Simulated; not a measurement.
Reaction (redistribution): `C[O][SnH2][F]` + `CO[Si](O)(Cl)Cl` → `C[O][SnH2][OH]` + `CO[Si](F)(Cl)Cl`

Gas-phase electronic energies from the program, PBE0-D4/def2-TZVP geometries. CBS: MP2 limit from def2 TZ/QZ plus the TZ coupled-cluster correction, frozen cores. DFT in def2-TZVPP. B3LYP here is the variant with VWN-RPA as its local correlation; programs differ in this. Elements past krypton have def2 core potentials. For Sn outer-core shells are correlated without core-valence functions, which leaves a few kJ/mol of doubt a bond. Each species was taken in one conformer, which may not be the lowest.

```csv
level,ΔE (kcal/mol),difference from CCSD(T)/CBS
PBE-D4,3.4,1.5
r2SCAN-D4,3.1,1.2
PBE0-D4,3.0,1.1
B3LYP-D4,3.2,1.3
ωB97X-V,3.1,1.2
ωB97M-V,2.9,1.0
B2PLYP,2.4,0.5
PBE,3.1,1.2
r2SCAN,3.0,1.1
PBE0,2.7,0.8
B3LYP,2.7,0.8
HF/def2-TZVPP,2.2,0.3
MP2/def2-TZVPP,1.6,-0.3
SCS-MP2/def2-TZVPP,1.6,-0.3
CCSD/def2-TZVPP,1.5,-0.4
CCSD(T)/def2-TZVPP,1.6,-0.3
HF/def2-QZVPP,2.3,0.4
MP2/def2-QZVPP,1.8,-0.1
SCS-MP2/def2-QZVPP,1.8,-0.1
HF/CBS(def2),2.3,0.4
MP2/CBS(def2),1.9,0.0
CCSD/CBS(def2),1.8,-0.1
CCSD(T)/CBS,1.9,0
```

Largest T1 diagnostic among the species: 0.014.

CCSD(T)/CBS has its own doubt, a few kJ/mol and more with outer-core shells, so smaller differences from it don't rank the levels.

Wall times of runs on species here (9 to 10 atoms): PBE-D4/def2-TZVPP single point (4 runs), 1.4 to 2.8 s each on 2 to 4 threads, plus one NVIDIA H100 GPU for one of the runs; PBE0-D4/def2-TZVP vibrational analysis (2 runs), 75 s to 1.7 min each on 4 threads. The processor was AMD EPYC 7R13 (where recorded). Some hosts and some GPUs were shared with other jobs. The program was a development build.
